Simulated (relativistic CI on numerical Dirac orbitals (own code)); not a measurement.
# Sensitivity of the levels of U39+ to α

Calculated at this level of theory: Dirac-Coulomb-Breit CI, orbitals from a KLI potential per configuration, derivatives by finite differences, unscaled Slater integrals, QED left out (own radial code, finite nucleus).

CI space (outside the closed core [Kr] 4d10): 4f7.

With x = (α/α₀)² − 1 an excitation energy changes as ω = ω₀ + qx; K = 2q/ω₀ is the relative enhancement. Terms are leading LS components, so labels can repeat.

Lowest level 4f7 6P°_7/2.

| Level | ω₀ (cm⁻¹) | q (cm⁻¹) | K |
| --- | --- | --- | --- |
| 4f7 8S°_7/2 | 64719.4 | 36850 | 1.14 |
| 4f7 6D°_5/2 | 111907.2 | 55310 | 0.988 |
| 4f7 4H°_9/2 | 115397.1 | 45740 | 0.793 |
| 4f7 4K°_17/2 | 126501.0 | 46700 | 0.738 |
| 4f7 4H°_7/2 | 129163.9 | 85680 | 1.33 |
| 4f7 6I°_11/2 | 140052.6 | 58130 | 0.83 |
| 4f7 6P°_3/2 | 140102.4 | 81540 | 1.16 |
| 4f7 6I°_13/2 | 146565.4 | 57400 | 0.783 |
| 4f7 6F°_9/2 | 156342.9 | 64850 | 0.83 |
| 4f7 6I°_15/2 | 158474.7 | 76920 | 0.971 |
| 4f7 4D°_7/2 | 167718.0 | 97480 | 1.16 |
| 4f7 6D°_5/2 | 176321.2 | 78800 | 0.894 |
| 4f7 6G°_11/2 | 180647.0 | 61940 | 0.686 |
| 4f7 6D°_9/2 | 194741.1 | 122900 | 1.26 |
| 4f7 6H°_13/2 | 195353.5 | 62510 | 0.64 |
| 4f7 4D°_3/2 | 198782.1 | 86290 | 0.868 |
| 4f7 4G°_7/2 | 199788.0 | 92050 | 0.922 |
| 4f7 6I°_17/2 | 202166.3 | 131000 | 1.3 |
| 4f7 6P°_5/2 | 208273.9 | 137000 | 1.32 |
| 4f7 6I°_11/2 | 210351.5 | 130500 | 1.24 |
| 4f7 6D°_7/2 | 213894.3 | 124600 | 1.17 |
| 4f7 4D°_1/2 | 215708.4 | 103800 | 0.962 |
| 4f7 6I°_13/2 | 218492.0 | 135000 | 1.24 |

At this charge energies of transitions that change n are usually good to better than 1 %, and those within a shell (Δn = 0) to a few per cent. Terms inside the open d or f shell come out too wide with unscaled integrals, by 10 to 20 % near the neutral atom and by less at high charge.
